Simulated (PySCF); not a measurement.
A database entry of computed molecular properties. Lists by class give the value and the number of equivalent atoms.

```json
{
 "name": "[Cu(SMe)2]-",
 "formula": "C2H6CuS2",
 "smiles": "C[S][Cu-][S]C",
 "charge": -1,
 "multiplicity": 1,
 "geometry_level": "PBE0-D3(BJ)/def2-SVP",
 "atoms_angstrom": [
  ["Cu", 0.975, 0.437, 0.046],
  ["S", 1.004, 0.175, 2.219],
  ["C", 0.398, -1.539, 2.385],
  ["H", -0.634, -1.659, 2.016],
  ["H", 0.403, -1.832, 3.45],
  ["H", 1.029, -2.263, 1.842],
  ["S", 0.949, 0.697, -2.127],
  ["C", -0.729, 1.364, -2.395],
  ["H", -1.517, 0.685, -2.026],
  ["H", -0.901, 1.51, -3.477],
  ["H", -0.879, 2.339, -1.902]
 ],
 "electronic_structure_code": "PySCF",
 "results": {
  "PBE0-D3(BJ)/def2-SVP geometry optimisation, gas phase": {
   "rotational_constants_GHz": [6.565, 0.897, 0.88]
  },
  "B3LYP/pcSseg-1 (pcSseg-2 on Cu) ground state and GIAO shieldings, non-relativistic": {
   "homo_eV": -0.93,
   "lumo_eV": 4.47,
   "shift_vs_computed_TMS_C_by_class_ppm": [
    [16.4, 2]
   ],
   "shift_vs_computed_TMS_H_by_class_ppm": [
    [1.77, 6]
   ]
  }
 }
}
```

With B = h/(8π²I), that is 505.379 GHz u Å² over I, the principal moments of inertia are 77.0, 563.3 and 574.2 u Å² (most abundant isotopes); the inertial defect Ic − Ia − Ib is -66.1 u Å² (zero for a rigid planar frame, negative otherwise). The rotational constants are those of a nearly prolate symmetric top.

 The geometry's basis has no diffuse functions, a weakness for an anion. NMR classes are plain means over equivalent atoms (diastereotopic ones count apart unless rotation or inversion swaps them), as if these changed places fast; in this geometry the members of some classes differ. No diffuse functions stand in pcSseg-1 (pcSseg-2 on Cu), which bears on an anion's orbital energies.

Wall-clock times with 11 atoms in the input: B3LYP/pcSseg-1 Cu:pcSseg-2 NMR shielding, 39 s; PBE0-D3(BJ)/def2-SVP geometry optimisation, 3.4 min. They ran on one thread of Arm Neoverse N1. The times give a sense of scale, and aren't a controlled comparison. The hosts were shared, so the times are rough.
